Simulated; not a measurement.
Removal energies from neutral darmstadtium, [Rn] 5f14 6d8 7s2, by Delta-SCF beside the eigenvalue of the level emptied. Calculated with a radial shooting solver on a logarithmic mesh with Libxc functionals: scalar-relativistic Kohn-Sham, PBE, spin-polarised, spherical densities, finite nucleus; Fermi nuclear charge, rms radius of each element as measured or else 0.836 A^(1/3) + 0.57 fm. Open shells are filled with parallel spins first.

| removed from | final configuration | Delta-SCF (eV) | -eigenvalue (eV) |
|---|---|---|---|
| 6d | [Rn] 5f14 6d7 7s2 | 10.597 | 6.049 |
| 7s | [Rn] 5f14 6d8 7s1 | 11.686 | 8.057 |
| 6p | [Hg] 5f14 6p5 6d8 7s2 | 59.208 | 53.598 |
| 5f | [Rn] 5f13 6d8 7s2 | 65.350 | 57.131 |

Cost: 5 timed runs behind this needed 0.38 to 0.72 s of wall time each (median 0.56 s), on one thread (processor not recorded).
